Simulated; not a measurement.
Reactions of `NC[SiH2][SiH2]Cl`.

Isolated molecules relaxed with PBE0-D4/def2-TZVP; ΔE leaves out vibrations. CCSD(T)/CBS is the MP2 limit (def2-TZVPP, def2-QZVPP) plus CCSD(T) − MP2 in def2-TZVPP, frozen cores. This one scheme is used for every species. Open shells (•) are unrestricted, without spin–orbit coupling. For Ge outer-core shells are correlated without core-valence functions, which leaves a few kJ/mol of doubt a bond. Scalar relativity is left out up to krypton. One conformer a species, not always the lowest. Close contacts that the SMILES don't draw, and that count in the energies: Cl···Al 2.56 Å in `C[CH]([AlH2])[SiH2]Cl`.

Task: Order these by ΔE at CCSD(T)/CBS, lowest first. (Estimate.)
A. `NC[SiH2][SiH2]Cl` + H–F → `F[SiH2][SiH2]Cl` + CH₃NH₂
B. `NC[SiH2][SiH2]Cl` → `[CH2]N`• + `[SiH2][SiH2]Cl`•
C. `NC[SiH2][SiH2]Cl` + `BN([SiH3])C=C` → `C=CN([SiH3])[SiH2]Cl` + `B[SiH2]CN`
D. `NC[SiH2][SiH2]Cl` → `NC[SiH2]Cl` + `[SiH2]`
E. `NC[SiH2][SiH2]Cl` + NH₃ → `N[SiH2][SiH2]Cl` + CH₃NH₂
F. `NC[SiH2][SiH2]Cl` + `C[CH]([AlH2])BF` → `C[CH]([AlH2])[SiH2]Cl` + `NC[SiH2]BF`
G. `NC[SiH2][SiH2]Cl` + GeH₄ → `NC[SiH2][GeH3]` + `[SiH3]Cl`
H. `NC[SiH2][SiH2]Cl` + HCl → `NC[SiH2]Cl` + `[SiH3]Cl`

Result: A (-128.5 kJ/mol), H (-102.7 kJ/mol), E (-52.1 kJ/mol), G (-17.8 kJ/mol), F (+31.2 kJ/mol), C (+105.6 kJ/mol), D (+225.4 kJ/mol), B (+322.4 kJ/mol).

Largest T1 diagnostic: 0.016, for `[CH2]N`•.

Wall-clock times of runs on species here: PBE0-D4/def2-TZVP vibrational analysis (14 runs), 0.9 s to 3.7 min each. They ran on 2 to 4 threads of various AMD EPYC, Arm Neoverse and Intel Xeon processors (where recorded), plus one NVIDIA H100 GPU for one of the runs. Some shared hosts and GPUs; development build.
